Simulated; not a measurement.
The numbers below are computed, except where a source is named.
Kinetic energies: the exact non-interacting value of the Kohn-Sham orbitals and orbital-free approximations, in hartree. Species: Lu+ [Xe] 4f14 6s2; Cm+ [Rn] 5f7 7s2; Ra2+ [Rn]; Mn2+ [Ar] 3d5. Code: a radial shooting solver on a logarithmic mesh with Libxc functionals. Model: non-relativistic Kohn-Sham, exchange-only B88, spin-polarised, spherical densities, point nucleus. Every spin shell is full or empty, so the densities are truly spherical. Functionals are evaluated on that one density, not self-consistently.

| functional | Lu+ | Cm+ | Ra2+ | Mn2+ |
|---|---|---|---|---|
| exact | 13852.4 | 28392.7 | 23093.9 | 1149.16 |
| Thomas-Fermi | 13179 | 27161 | 22064 | 1073.0 |
| von Weizsacker | 5111.7 | 9452.4 | 7916.4 | 606.28 |
| TF + vW | 18290 | 36613 | 29980 | 1679.3 |
| LC94 | 13846 | 28405 | 23103 | 1149.0 |
| APBEK | 13850 | 28410 | 23108 | 1150.1 |
| revAPBEK | 13871 | 28445 | 23138 | 1153.3 |
| Perdew 92 | 13748 | 28213 | 22945 | 1140.5 |
| Pearson | 13723 | 28173 | 22910 | 1133.8 |
| LKT | 16153 | 32615 | 26641 | 1442.0 |
| DePristo-Kress | 13817 | 28339 | 23051 | 1148.2 |
| Ernzerhof | 13778 | 28265 | 22989 | 1145.6 |

Cost: 4 timed runs behind this took 0.24 to 0.5 s of wall time each, on one thread (processor not recorded).
